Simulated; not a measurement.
Reactions of ClF$_{2}$H$_{3}$OSi$_{2}$, SMILES `F[Si](F)(Cl)O[SiH3]`.

Calculated with an electronic-structure code (gas phase, PBE0-D4/def2-TZVP geometries, no zero-point term in ΔE). CBS: MP2 limit from def2 TZ/QZ plus the TZ coupled-cluster correction, frozen cores. This one scheme is used for every species, atoms too. Open shells (•) are unrestricted, without spin–orbit coupling. Spin–orbit coupling would lower the free atoms: a little for F. Elements past krypton have def2 core potentials. For I, Sn outer-core shells are correlated without core-valence functions, so the limit isn't a true one: a few kJ/mol of doubt a bond, and 10 to 20 or more in all where bonds break to atoms. One conformer a species, not always the lowest.

Order these by ΔE at CCSD(T)/CBS, lowest first. (Estimate.)
A. `F[Si](F)(Cl)O[SiH3]` + `NC[SiH](Cl)Cl` → `F[Si](F)(Cl)[SiH](Cl)Cl` + `NCO[SiH3]`
B. `F[Si](F)(Cl)O[SiH3]` + `O=C=[N][SnH3]` → `F[SiH](F)O[SiH3]` + `O=C=[N][SnH2][Cl]`
C. `F[Si](F)(Cl)O[SiH3]` + HI → `F[Si](F)(Cl)I` + `O[SiH3]`
D. `F[Si](F)(Cl)O[SiH3]` + H₂ → `F[SiH](Cl)O[SiH3]` + H–F
E. `F[Si](F)(Cl)O[SiH3]` → F• + `F[Si](Cl)O[SiH3]`•
F. `F[Si](F)(Cl)O[SiH3]` + `S[SiH2]Cl` → `F[Si](F)(Cl)S[SiH2]Cl` + `O[SiH3]`

B (-0.4 kcal/mol), C (+14.5 kcal/mol), F (+17.7 kcal/mol), D (+30.0 kcal/mol), A (+49.2 kcal/mol), E (+165.8 kcal/mol).

Largest T1 diagnostic: 0.016, for `O=C=[N][SnH3]`.

Wall-clock times of runs on species here (2 to 11 atoms): PBE0-D4/def2-TZVP relaxation (16 runs), 0.15 to 85 s each on 2 to 4 threads, plus one NVIDIA H100 GPU for 2 of the runs; PBE0-D4/def2-TZVP vibrational analysis (13 runs), 0.15 s to 3 min each on 2 to 4 threads. They ran on various AMD EPYC, Arm Neoverse and Intel Xeon processors (where recorded). Some hosts and some GPUs were shared with other jobs. The program was a development build.
